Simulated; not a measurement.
Input and output for CH$_{2}$ClGaS.

```yaml
crystal:
  periodic: [false, false, false]
  atoms:
    - {symbol: Cl, position_ang: [0.931953, -2.081609, 0.669925]}
    - {symbol: Ga, position_ang: [-0.081321, -2.229107, -1.357257]}
    - {symbol: C, position_ang: [-0.154585, 1.092657, 0.265112]}
    - {symbol: S, position_ang: [-0.796201, 0.684675, -1.144710]}
    - {symbol: H, position_ang: [-0.231254, 2.110768, 0.643800]}
    - {symbol: H, position_ang: [0.373509, 0.358716, 0.877030]}
basis:
  gaussian: {orbitals: pcseg-2}
total_charge: -1
magnetization: {spin_polarized: true, initial_magnetization: 1}
hamiltonian: {xc: {name: rPW86-PBE}}
output: {forces: true}
```

```sh
$ dft run in.yaml --threads 2 --pin off --events-out ev --progress --plain --max-ram 4352MiB
```

Output, abridged:

```
Functional definition: rPW86-PBE
1162 factors; their error is unknown
mean field evaluation 1: about -76847.7227 eV, gradient 4.1e1 eV
mean field evaluation 2: about -76783.1761 eV, gradient 9.1e1 eV
mean field evaluation 4: about -76851.2971 eV, gradient 2.1e1 eV
mean field evaluation 8: about -76855.3633 eV, gradient 3.0e-1 eV
mean field evaluation 16: about -76855.3249 eV, gradient 2.3e-3 eV
mean field -76855.32492088 eV, -2824.3810964322 hartree, gradient 4.9e-5 eV, S^2 0.753438; 2 other end points of the search recorded, 0 dependent functions left out
reference -76855.32502973 eV, -2824.3811004324 hartree; 37, 36 occupied and 132, 133 virtual orbitals, 1162 factors
Total energy: -76855.32502973 eV, -2824.3811004324 hartree
Atom 0 at     0.931953    -2.081609     0.669925 Å, force     0.464804    -0.211297     0.773297 eV/Å
Atom 1 at    -0.081321    -2.229107    -1.357257 Å, force    -0.543966     0.628094    -0.692788 eV/Å
Atom 2 at    -0.154585     1.092657     0.265112 Å, force     1.267596     0.835145     2.810970 eV/Å
Atom 3 at    -0.796201     0.684675    -1.144710 Å, force    -1.218031    -1.499681    -3.075215 eV/Å
Atom 4 at    -0.231254     2.110768     0.643800 Å, force     0.031728     0.077991     0.100879 eV/Å
Atom 5 at     0.373509     0.358716     0.877030 Å, force    -0.002131     0.169748     0.082857 eV/Å
Dipole moment:     0.060027    -0.464765    -0.141070 e Å
```

Run time 11 s (2 threads of an Intel Xeon Platinum 8223CL on a shared host); peak host memory 0.38 GiB.
